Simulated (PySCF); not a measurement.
Assigning NMR signals

Cartesian coordinates in Å; atom numbers follow the order of the lines, from 1:
```xyz
19

F     2.4435    0.7345   -1.2301
C     2.2852    0.6154    0.1128
F     3.1920   -0.3031    0.5333
C     0.8842    0.1793    0.4499
C     0.5693   -1.2377   -0.0607
O    -0.6792   -1.7031    0.3696
C    -1.7888   -1.1232   -0.2641
C    -2.0375    0.3283    0.1546
Si   -0.4859    1.3515   -0.1532
H     2.5545    1.5830    0.5734
H     0.8097    0.1549    1.5519
H     0.6372   -1.2603   -1.1676
H     1.3200   -1.9425    0.3256
H    -2.6513   -1.7532    0.0034
H    -1.6713   -1.1835   -1.3665
H    -2.2883    0.3626    1.2281
H    -2.9003    0.7392   -0.3944
H    -0.4652    2.6466    0.5947
H    -0.3228    1.6268   -1.6128
```

No solvent model, relativity neglected, a single conformation. GIAO PBE0/pcSseg-1 shieldings; geometry from PBE0-D3(BJ)/def2-SVP; PySCF 2.14.

Chemical shifts δ = σref − σ; TMS for ¹³C (σref 184.41), ¹H (σref 31.27), all at this level.

Q: Assign these signals to the numbered atoms. ¹³C{¹H} NMR (computed): δ 119.7, 68.9, 66.4, 30.4, 9.4.

A: 
| δ (ppm) | atoms | environment | reason |
| --- | --- | --- | --- |
| 119.7 | C2 | sp3 CH bonded to 2 F | 2 electronegative neighbours deshield it |
| 68.9 | C7 | sp3 CH2 bonded to O | deshielded by the electronegative neighbour |
| 66.4 | C5 | sp3 CH2 bonded to O | – |
| 30.4 | C4 | sp3 CH bonded to Si | – |
| 9.4 | C8 | sp3 CH2 bonded to Si | an electropositive neighbour leaves it electron-rich and shielded |

Q: Assign these signals to the numbered atoms. ¹H NMR (300 MHz, computed): δ 5.79 (m, 1H), 4.56 (m, 1H), 4.24 (m, 1H), 4.18 (m, 1H), 4.15 (m, 1H), 3.36 (m, 1H), 3.18 (m, 1H), 1.30 (m, 1H), 0.98 (m, 1H), 0.53 (m, 1H).

A: 
```tsv
δ (ppm)	atoms	environment	reason
5.79	H10	hydrogen on an sp3 CH bonded to 2 F	its carbon carries F, an electronegative neighbour
4.56	H13	hydrogen on an sp3 CH2 bonded to O	its carbon carries O, hence the downfield position
4.24	H14	hydrogen on an sp3 CH2 bonded to O	–
4.18	H18	hydrogen on a silicon bonded to 2 C, in a 6-membered ring	–
4.15	H19	hydrogen on a silicon bonded to 2 C, in a 6-membered ring	–
3.36	H12	hydrogen on an sp3 CH2 bonded to O	its carbon carries O, hence the downfield position
3.18	H15	hydrogen on an sp3 CH2 bonded to O	–
1.30	H11	hydrogen on an sp3 CH bonded to Si	–
0.98	H16	hydrogen on an sp3 CH2 bonded to Si	–
0.53	H17	hydrogen on an sp3 CH2 bonded to Si	an electropositive neighbour shields it, as in TMS itself
```

H14 and H18; H18 and H19 lie closer than the usual error of such a calculation, so a measured spectrum could show them in the other order.

Splittings by ¹⁹F in the carbon and heteronuclear signals aren't shown, as no couplings were computed. Shifts are as computed. Against solution values, carbons near 30 ppm lie about +2 ppm off and those near 130 ppm about +5 ppm. Of 1309 compounds with measured shifts, 239 miss one by over three times the rms of a fit or turn the order of signals round; such compounds aren't used in these exercises. Multiplicities follow the n + 1 count of equivalent neighbours, as no J values were calculated; m marks all less simple cases, F and P coupling included.

The PBE0/pcSseg-1 NMR shielding run behind this (19 atoms in its input) took 95 s of wall time on one thread of Intel Xeon at 2.5 GHz, with a peak memory of 0.91 GiB. The host was shared with other jobs.
